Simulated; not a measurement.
Values are calculated unless marked as measured or tabulated.
Md2+, configuration [Rn] 5f11.75 7s1.25 (fractional occupations, a model configuration). Code: a radial shooting solver on a logarithmic mesh with Libxc functionals. Model: scalar-relativistic Kohn-Sham, PBE, spin-unpolarised, spherical densities, finite nucleus; Fermi nuclear charge, rms radius 5.89 fm (estimated from 0.836 A^(1/3) + 0.57 fm).

Local quantities along the radius. ELF = 1/(1 + alpha^2) is the electron localisation function; alpha = (tau - tau_W)/tau_unif compares the Pauli kinetic energy density with that of the uniform gas; s = |grad rho|/(2 (3 pi^2)^(1/3) rho^(4/3)) is the reduced gradient; 4 pi r^2 rho is in e/bohr. tau is taken from the large components.

r (bohr)	ELF	alpha	s	4 pi r^2 rho
0.001489	0.999	0.02586	0.8113	57.04
0.001747	0.999	0.02961	0.7711	67.20
0.002034	0.999	0.03420	0.7405	77.81
0.002387	0.998	0.04053	0.7160	89.83
0.002779	0.998	0.04856	0.6999	101.7
0.003261	0.996	0.06014	0.6901	114.3
0.003796	0.994	0.07556	0.6876	125.7
0.004455	0.990	0.09895	0.6921	136.3
0.005228	0.982	0.1339	0.7035	144.6
0.006086	0.967	0.1844	0.7197	149.5
0.007142	0.934	0.2668	0.7403	151.0
0.008314	0.869	0.3891	0.7582	148.9
0.009757	0.745	0.5856	0.7652	143.5
0.01136	0.582	0.8479	0.7452	137.2
0.01333	0.424	1.164	0.6773	131.8
0.01564	0.342	1.386	0.5572	130.9
0.01821	0.349	1.366	0.4251	136.8
0.02137	0.440	1.129	0.3208	151.1
0.02488	0.573	0.8624	0.2831	170.1
0.02919	0.694	0.6648	0.3005	190.2
0.03399	0.746	0.5831	0.3507	202.6
0.03988	0.726	0.6139	0.4173	202.6
0.0468	0.615	0.7911	0.4699	189.2
0.05449	0.452	1.100	0.4623	172.0
0.06394	0.351	1.359	0.3582	162.0
0.07444	0.399	1.228	0.2354	168.3
0.08735	0.560	0.8858	0.1991	187.1
0.1017	0.681	0.6839	0.2562	200.0
0.1193	0.683	0.6805	0.3586	191.3
0.14	0.530	0.9418	0.4364	161.7
0.163	0.348	1.370	0.3815	135.3
0.1913	0.361	1.331	0.2067	130.7
0.2227	0.555	0.8947	0.1605	143.9
0.2614	0.700	0.6549	0.2545	149.5
0.3043	0.688	0.6731	0.3952	129.7
0.3571	0.511	0.9786	0.5280	92.31
0.419	0.307	1.501	0.4856	63.42
0.4878	0.355	1.347	0.2903	54.13
0.5725	0.571	0.8667	0.2487	53.76
0.6665	0.637	0.7556	0.3340	50.28
0.7821	0.566	0.8750	0.4312	40.92
0.9105	0.477	1.047	0.4814	31.06
1.068	0.452	1.100	0.5009	22.95
1.254	0.492	1.016	0.5518	16.84
1.46	0.514	0.9715	0.6686	11.86
1.713	0.459	1.086	0.8659	7.364
1.994	0.326	1.437	1.102	4.205
2.34	0.187	2.085	1.328	2.190
2.724	0.137	2.513	1.455	1.203
3.197	0.184	2.107	1.633	0.6734
3.752	0.359	1.336	2.135	0.3619
4.368	0.599	0.8176	3.133	0.1720
5.125	0.781	0.5302	5.220	0.06112
5.967	0.852	0.4161	9.391	0.01681
7.002	0.854	0.4127	19.57	0.002934
8.152	0.774	0.5398	44.56	0.0003681

On this mesh the ELF has minima near r = 0.016, 0.064, 0.16, 0.42, 1.1, 2.7 bohr, which separate the shells, and maxima near 0.034 (0.75), 0.12 (0.68), 0.26 (0.70), 0.67 (0.64), 1.5 (0.51).

Self-consistent cycle (total energy in hartree, residual of the potential): 1: -35586.82069, 2e+01; 2: -35606.36526, 1e+01; 3: -35608.07914, 2e+00; 4: -35607.20681, 8e-01; 5: -35607.33358, 2e-01; 6: -35607.35739, 5e-02; 7: -35607.35933, 1e-02; 8: -35607.35937, 3e-03; 9: -35607.35938, 4e-04; 10: -35607.35938, 1e-04; 11: -35607.35938, 8e-06; 12: -35607.35938, 2e-07; 13: -35607.35938, 6e-08; 14: -35607.35938, 9e-09.

The calculation behind this took 0.24 s of wall time on one thread of Arm Neoverse N1. The host was shared, so the time is rough.
